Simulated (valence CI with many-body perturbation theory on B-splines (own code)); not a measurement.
The numbers below are computed, except where a source is named.
# Fl CVIII: magnetic and hyperfine properties of the levels

Level of theory: valence CI with perturbative core correlation (CI+MBPT): five valence electrons over a frozen Dirac-Fock core [He], radial functions for each j: 9 s, 9 p, 8 d, 6 f, 3 g, 1 h, with the one-electron correlation potential Σ1, the two-electron term Σ2, the three-electron term Σ3, Breit, model QED; selected CI, second order for the rest (own B-spline code, finite nucleus).

No measured spectrum was set against this ion. As an estimate, large intervals hold to a few tenths of a per cent, small ones and those within an open d or f shell to about a per cent. Among the levels kept, up to 1800 cm⁻¹ of a level comes from second order outside the variational space, and about a tenth of that is noise between levels of different J, which matters for small intervals. The start configuration was taken from a lighter ion of the sequence.

A/g_I is the dipole constant over the nuclear g factor μ/I (μ in nuclear magnetons, uniformly magnetised nucleus), B/Q the quadrupole constant per barn. Both hold the static response of the core; the bare values leave it out. Large factors of s and p1/2 electrons are usually good to 5 to 10 %; those of open d and f shells near neutrality can be off by tens of per cent, and small factors of p3/2, d and f electrons come from cancelling terms and can be off by a factor of two or in sign, in half-filled shells by more. B is blank for J = 1/2, where it vanishes, and for nearly pure S terms. Energies count from the lowest level.

Levels are named by their leading jj configuration (3d3/2^4 stands for four electrons in 3d with j = 3/2), which in mixed levels can hold well under half, so a name can repeat and another be missing. Letters in brackets count levels of one name in rising energy.

| Level | E (eV) | g | A/g_I (MHz) | A/g_I bare | B/Q (MHz/b) | B/Q bare |
| --- | --- | --- | --- | --- | --- | --- |
| (2s^2 2p1/2^2 2p3/2) J=3/2 | 0 | 1.247 | 3530000 | 3600000 | 7790000 | 7800000 |
| (2s^2 2p1/2 2p3/2^2) J=3/2 | 12330 | 1.390 | -2.14e+07 | -2.13e+07 | 162000 | 162000 |
| (2s^2 2p1/2 2p3/2^2) J=5/2 | 12339 | 1.099 | 2.85e+07 | 2.86e+07 | -5670 | -5680 |
| (2s^2 2p1/2 2p3/2^2) J=1/2 | 12459 | 0.516 | 1.28e+08 | 1.28e+08 |  |  |
| (2s 2p1/2^2 2p3/2^2) J=5/2 | 12929 | 1.370 | 6.21e+07 | 6.16e+07 | 381000 | 381000 |
| (2s 2p1/2^2 2p3/2^2) J=1/2 | 13138 | 1.867 | 2.97e+08 | 2.94e+08 |  |  |
| (2s 2p1/2^2 2p3/2^2) J=3/2 | 13143 | 1.122 | -5.52e+07 | -5.45e+07 | -322000 | -322000 |
| (2s^2 2p1/2^2 3s) J=1/2 | 19512 | 1.946 | 8.51e+07 | 8.45e+07 |  |  |
| (2s^2 2p1/2^2 3p1/2) J=1/2 | 19696 | 0.605 | 3.94e+07 | 3.94e+07 |  |  |
| (2s^2 2p1/2^2 3p3/2) J=3/2 | 23338 | 1.295 | 1140000 | 1170000 | 2640000 | 2640000 |
| (2s^2 2p1/2^2 3d3/2) J=3/2 | 23485 | 0.759 | 635000 | 635000 | 494000 | 496000 |
| (2s^2 2p1/2^2 3d5/2) J=5/2 | 24195 | 1.165 | 199000 | 199000 | 443000 | 444000 |
| (2s^2 2p3/2^3) J=3/2 | 24881 | 1.242 | 3590000 | 3650000 | -8020000 | -8030000 |
| (2s 2p1/2 2p3/2^3) J=3/2 [a] | 25356 | 1.552 | 5.94e+07 | 5.88e+07 | -6030000 | -6040000 |
| (2s 2p1/2 2p3/2^3) J=5/2 | 25388 | 1.219 | 8.76e+07 | 8.70e+07 | -8290000 | -8300000 |
| (2s 2p1/2 2p3/2^3) J=3/2 [b] | 25546 | 0.921 | 3570000 | 3980000 | -3140000 | -3150000 |
| (2s 2p1/2 2p3/2^3) J=1/2 | 25551 | 1.289 | -1.37e+08 | -1.35e+08 |  |  |
| (2p1/2^2 2p3/2^3) J=3/2 | 26221 | 1.245 | 3380000 | 3560000 | -7870000 | -7880000 |
| (2s^2 2p1/2^2 4s) J=1/2 | 30089 | 1.972 | 3.40e+07 | 3.38e+07 |  |  |
| (2s^2 2p1/2^2 4p1/2) J=1/2 | 30157 | 0.633 | 1.61e+07 | 1.61e+07 |  |  |
| (2s^2 2p1/2^2 4p3/2) J=3/2 | 31652 | 1.312 | 522000 | 535000 | 1180000 | 1180000 |
| (2s^2 2p1/2^2 4d3/2) J=3/2 | 31711 | 0.777 | 282000 | 282000 | 235000 | 236000 |
| (2s^2 2p1/2 2p3/2 3s) J=3/2 [a] | 31901 | 1.608 | 4560000 | 4460000 | 5220000 | 5230000 |
| (2s^2 2p1/2 2p3/2 3s) J=5/2 | 31909 | 1.239 | 4.50e+07 | 4.48e+07 | 7800000 | 7810000 |
| (2s^2 2p1/2 2p3/2 3s) J=1/2 | 31920 | 1.252 | -6.55e+07 | -6.51e+07 |  |  |
| (2s^2 2p1/2 2p3/2 3s) J=3/2 [b] | 31927 | 0.877 | 3.03e+07 | 3.04e+07 | 4290000 | 4300000 |
| (2s^2 2p1/2^2 4d5/2) J=5/2 | 32016 | 1.180 | 183000 | 183000 | 214000 | 215000 |
| (2s^2 2p1/2^2 4f5/2) J=5/2 | 32035 | 0.838 | 609000 | 608000 | 183000 | 183000 |
| (2s^2 2p1/2 2p3/2 3p1/2) J=1/2 | 32072 | 1.696 | -5.02e+07 | -5.00e+07 |  |  |
| (2s^2 2p1/2 2p3/2 3p1/2) J=3/2 [a] | 32074 | 1.063 | 2.34e+07 | 2.34e+07 | 1520000 | 1530000 |
| (2s^2 2p1/2 2p3/2 3p1/2) J=5/2 | 32077 | 0.971 | 3.53e+07 | 3.53e+07 | 7650000 | 7660000 |
| (2s^2 2p1/2^2 4f7/2) J=7/2 | 32171 | 1.123 | 33500 | 33500 | 65000 | 65300 |
| (2s^2 2p1/2 2p3/2 3p1/2) J=3/2 [b] | 32206 | 1.244 | 5790000 | 5850000 | 7880000 | 7890000 |
| (2s 2p1/2^2 2p3/2 3s) J=5/2 | 32433 | 1.511 | 7.87e+07 | 7.80e+07 | 7870000 | 7880000 |
| (2s 2p1/2^2 2p3/2 3s) J=3/2 [a] | 32499 | 1.343 | 8.78e+07 | 8.71e+07 | 3840000 | 3850000 |
| (2s 2p1/2^2 2p3/2 3s) J=1/2 | 32623 | 0.800 | -1.22e+08 | -1.20e+08 |  |  |
| (2s 2p1/2^2 2p3/2 3p1/2) J=5/2 | 32626 | 1.244 | 6.95e+07 | 6.90e+07 | 7800000 | 7810000 |
| (2s 2p1/2^2 2p3/2 3p1/2) J=3/2 [a] | 32636 | 1.566 | 8.62e+07 | 8.55e+07 | 5340000 | 5350000 |
| (2s 2p1/2^2 2p3/2 3s) J=3/2 [b] | 32654 | 1.324 | -3.13e+07 | -3.08e+07 | 5840000 | 5850000 |
| (2s 2p1/2^2 2p3/2 3p1/2) J=1/2 | 32801 | 1.244 | -1.07e+08 | -1.05e+08 |  |  |

The run behind this needed 5.1 min of wall time on one thread of Arm Neoverse N1. The host was shared with other jobs.
